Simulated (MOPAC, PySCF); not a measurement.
Bi4O6, neutral singlet in the gas phase. The multiplicity was assumed; other spin states weren't computed. In the def2 sets core potentials replace the inner electrons of Bi.

Cartesian coordinates (Å):
```xyz
10

Bi     1.3421     1.3374     1.3313
Bi     1.3318    -1.3384    -1.3407
Bi    -1.3411     1.3365    -1.3332
Bi    -1.3327    -1.3355     1.3426
O      2.2421    -0.0008    -0.0079
O      0.0008     2.2421    -0.0016
O      0.0079     0.0016     2.2421
O     -2.2421     0.0008     0.0079
O     -0.0008    -2.2421     0.0016
O     -0.0079    -0.0016    -2.2421
```
Charge 0, multiplicity 1.

All levels are single points at this geometry (B3LYP-D3(BJ)/def2-SVP); Pople sets use spherical d functions. Orbital energies aren't observables, and empty levels follow the basis.

| level | HOMO (eV) | LUMO (eV) | gap (eV) | dipole (D) | vertical IE, Delta-SCF (eV) |
|---|---|---|---|---|---|
| B3LYP-D3(BJ)/def2-SVP in PySCF | -6.90 | -1.47 | 5.43 | 0.00 | 8.58 |
| PBE-D3(BJ)/def2-SVP in PySCF | -5.80 | -2.00 | 3.80 | 0.00 | – |
| ωB97X-D3(BJ)/def2-SVP in PySCF | -9.32 | 0.65 | 9.98 | 0.00 | – |
| B3LYP/6-31G* (LANL2DZ on Bi) in PySCF | -6.92 | -1.54 | 5.38 | 0.00 | 8.63 |
| PBE/6-31G* (LANL2DZ on Bi) in PySCF | -5.77 | -2.19 | 3.58 | 0.00 | – |
| HF/6-31G* (LANL2DZ on Bi) in PySCF | -9.89 | 1.73 | 11.61 | 0.00 | 8.87 |
| AM1 in MOPAC | -8.77 | -3.25 | 5.52 | 0.79 | – |
| PM3 in MOPAC | -8.03 | 0.04 | 8.07 | 0.00 | – |
| PM6 in MOPAC | -9.41 | -1.13 | 8.28 | 0.00 | – |
| PM7 in MOPAC | -7.79 | -1.35 | 6.44 | 0.00 | – |
